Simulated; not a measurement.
Total energies of methyldiphenylsulfonium hydroxide, `C[S+](c1ccccc1)c1ccccc1.[OH-]` from the program at PBE-D4/def2-SVP, gas phase (1 Eh = 27.2114 eV = 2625.5 kJ/mol). The reference geometry is relaxed at PBE0-D4/def2-SVP.

```xyz
29

C    -0.143   -2.589    0.351
S    -1.179   -1.153   -0.023
C    -0.308   -0.132    1.351
C     1.046    0.213    1.380
C     1.567    0.911    2.466
C     0.737    1.275    3.529
C    -0.613    0.937    3.502
C    -1.131    0.233    2.413
C    -0.429   -0.139   -1.311
C    -0.553    1.247   -1.215
C    -0.007    2.055   -2.210
C     0.682    1.483   -3.278
C     0.798    0.096   -3.365
C     0.226   -0.722   -2.394
H     0.828   -2.462   -0.146
H    -0.677   -3.456   -0.046
H    -0.002   -2.624    1.437
H     1.699   -0.051    0.541
H     2.627    1.179    2.485
H     1.147    1.827    4.378
H    -1.267    1.224    4.330
H    -2.193   -0.038    2.384
H    -1.062    1.696   -0.360
H    -0.116    3.139   -2.142
H     1.120    2.119   -4.051
H     1.324   -0.359   -4.208
H     0.225   -1.808   -2.488
O    -1.835   -2.310   -1.431
H    -2.512   -1.791   -1.882
```

```
                state                     geometry  energy (Eh)
     charge 0 singlet                    reference   -975.71866
     charge 1 doublet                    reference   -975.45362
    charge -1 doublet                    reference   -975.69714
    charge -1 doublet  relaxed at PBE0-D4/def2-SVP   -975.73099
free C atom (triplet)                            –    -37.75124
free S atom (triplet)                            –   -397.80063
free H atom (doublet)                            –     -0.49863
free O atom (triplet)                            –    -74.91467
```

Problem. Work out the vertical ionisation energy to the doublet.

Solution. E(charge 1 doublet) − E(charge 0 singlet) = -975.45362 − (-975.71866) = 0.26504 Eh = 7.21 eV. For comparison, −ε of the highest occupied level is 4.48 eV at this level, 2.73 eV less.

Problem. Work out the vertical electron affinity, to the doublet.

Solution. E(charge 0 singlet) − E(charge -1 doublet) = -975.71866 − (-975.69714) = -0.02152 Eh = -0.59 eV; negative, so the extra electron isn't bound. The basis lacks diffuse functions, which makes affinities too small.

Problem. Give the fundamental gap IE − EA, the Mulliken electronegativity (IE + EA)/2 and the hardness (IE − EA)/2.

Solution. From the values in Eh: IE − EA = 0.26504 − (-0.02152) = 0.28656 Eh = 7.80 eV; (IE + EA)/2 = 3.31 eV; (IE − EA)/2 = 3.90 eV. The HOMO–LUMO gap of the same run is 3.01 eV, 4.79 eV smaller than the fundamental gap.

Problem. How much does the charge -1 doublet relax, and what is the adiabatic electron affinity?

Solution. Relaxation: -975.69714 − (-975.73099) = 0.03385 Eh = 0.92 eV. Adiabatic electron affinity: 0.01233 Eh = 0.34 eV, without zero-point energy. Bonds change on the way (2 lost, 1 formed), so the relaxed form is another species. 

Problem. What is the binding energy per atom against free atoms?

Solution. Atoms: 13 × (-37.75124) + 1 × (-397.80063) + 14 × (-0.49863) + 1 × (-74.91467) = -970.46224 Eh. Binding: -970.46224 − (-975.71866) = 5.25642 Eh = 143.03 eV, or 4.93 eV for each of 29 atoms (no zero-point energy, no counterpoise term).

At PBE-D4/def2-SVP the highest occupied level of the charge -1 doublet lies above zero (up to 2.68 eV). By energy differences it is unbound by 0.59 eV (vertical, to the charge 0 singlet, at PBE-D4/def2-SVP) and held by the finite basis. At PBE-D4/def2-SVP the highest occupied level of the relaxed charge -1 doublet lies above zero (up to 1.78 eV). By energy differences its removal costs 0.34 eV (each at its own geometry, to the charge 0 singlet, at PBE-D4/def2-SVP); self-interaction error and the lack of diffuse functions both raise the level. At PBE-D4/def2-SVP the gap within one spin of the charge -1 doublet nearly closes, so an electron or hole may be smeared out by delocalisation error.

Run times: 4 timed runs behind this (PBE-D4/def2-SVP single point; inputs of 29 atoms) needed 7.5 to 47 s of wall time each, on 4 threads of Arm Neoverse V2. Launch command: `dft run in.yaml --threads 4 --pin off --events-out ev --progress --plain --max-ram 6963MiB`. The hosts were shared, and the program was a development build.
